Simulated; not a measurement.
```yaml
crystal:
  periodic: [false, false, false]
  atoms:
    - {symbol: O, position_ang: [0.830652, 1.584919, 0.815231]}
    - {symbol: C, position_ang: [0.448950, 0.167759, 0.299113]}
    - {symbol: S, position_ang: [1.690060, -1.326380, 0.810226]}
    - {symbol: C, position_ang: [-1.200693, -0.317322, 0.493594]}
    - {symbol: Si, position_ang: [-0.621597, -0.012557, -1.479464]}
    - {symbol: H, position_ang: [0.858181, 1.549347, 1.896232]}
    - {symbol: H, position_ang: [2.862869, -0.902505, -0.032189]}
    - {symbol: H, position_ang: [-1.896720, 0.557099, 0.975848]}
    - {symbol: H, position_ang: [-1.422866, -1.423282, 0.946055]}
    - {symbol: H, position_ang: [-1.172850, 1.355210, -2.230799]}
    - {symbol: H, position_ang: [-0.302735, -1.296012, -2.470774]}
basis:
  gaussian: {orbitals: def2-TZVP}
total_charge: -1
magnetization: {spin_polarized: true, initial_magnetization: 1}
hamiltonian: {xc: {name: CAM-B3LYP}, dispersion: d3bjatm}
output: {forces: true}
```

```sh
$ dft run in.yaml --threads 4 --pin off --events-out ev --progress --plain --max-ram 10444MiB
```

Shortened log:

```
Functional definition: CAM-B3LYP
1307 factors; their error is unknown
342 factors; integrals over basis functions are off by at most 1.9e-5 eV
mean field evaluation 1: about -22924.8901 eV, gradient 2.2e1 eV
mean field evaluation 2: about -22924.1445 eV, gradient 2.7e1 eV
mean field evaluation 4: about -22927.1822 eV, gradient 1.9e0 eV
mean field evaluation 8: about -22927.2179 eV, gradient 1.7e-1 eV
mean field evaluation 16: about -22927.2525 eV, gradient 4.8e-3 eV
mean field evaluation 32: about -22927.2525 eV, gradient 3.1e-5 eV
mean field -22927.25247106 eV, -842.5609876614 hartree, gradient 3.1e-5 eV, S^2 0.764074; 4 other end points of the search recorded, 0 dependent functions left out
reference -22927.25261835 eV, -842.5609930743 hartree; 29, 28 occupied and 174, 175 virtual orbitals, 1307 factors
Total energy: -22927.47419827 eV, -842.5691359864 hartree
Atom 0 at     0.830652     1.584919     0.815231 Å, force    -0.734844    -2.866407     3.120969 eV/Å
Atom 1 at     0.448950     0.167759     0.299113 Å, force    -1.092513     0.727601     0.110405 eV/Å
Atom 2 at     1.690060    -1.326380     0.810226 Å, force     1.368393     1.613462    -1.288983 eV/Å
Atom 3 at    -1.200693    -0.317322     0.493594 Å, force     0.752223     0.657684     0.083035 eV/Å
Atom 4 at    -0.621597    -0.012557    -1.479464 Å, force     0.309940     0.234292     0.266413 eV/Å
Atom 5 at     0.858181     1.549347     1.896232 Å, force    -0.217136    -0.107155    -3.897954 eV/Å
Atom 6 at     2.862869    -0.902505    -0.032189 Å, force    -2.372650    -0.620794     1.445765 eV/Å
Atom 7 at    -1.896720     0.557099     0.975848 Å, force     1.748100    -2.209072    -1.095595 eV/Å
Atom 8 at    -1.422866    -1.423282     0.946055 Å, force     0.618120     2.849992    -1.077497 eV/Å
Atom 9 at    -1.172850     1.355210    -2.230799 Å, force     0.297163    -1.937498     0.961587 eV/Å
Atom 10 at    -0.302735    -1.296012    -2.470774 Å, force    -0.676796     1.657893     1.371854 eV/Å
Dipole moment:     0.190102    -0.016840     0.638351 e Å
```

It took 13 s on 4 threads of an Arm Neoverse V2 on a shared host, with 0.81 GiB of host memory at the peak.
